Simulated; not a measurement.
Species: Ar. Configuration: [Ar].

All-electron calculation, non-relativistic Kohn-Sham, PBE, spin-polarised, spherical densities, point nucleus. Program: a radial shooting solver on a logarithmic mesh with Libxc functionals.

Energy parts (hartree):
total: -527.34613
kinetic: 526.73325
electron-nucleus: -1255.05461
Hartree: 231.66108
exchange-correlation: -30.68585

Orbitals (lengths in bohr, moments of r in powers of bohr; <r^-3> diverges for s and p1/2):
| orbital | occ. | eigenvalue (hartree) | <r> | <r^-3> |
|---|---|---|---|---|
| 1s | 2 | -114.1646 | 0.08620 | - |
| 2s | 2 | -10.83097 | 0.4163 | - |
| 2p | 6 | -8.44373 | 0.3774 | 124.7 |
| 3s | 2 | -0.88422 | 1.413 | - |
| 3p | 6 | -0.37801 | 1.665 | 9.890 |

The highest occupied level is 3p at -10.286 eV. The density falls to 0.001 e/bohr^3 at r = 3.75 bohr.

Cost: the run behind this took 0.09 s (wall time) on one thread (processor not recorded).
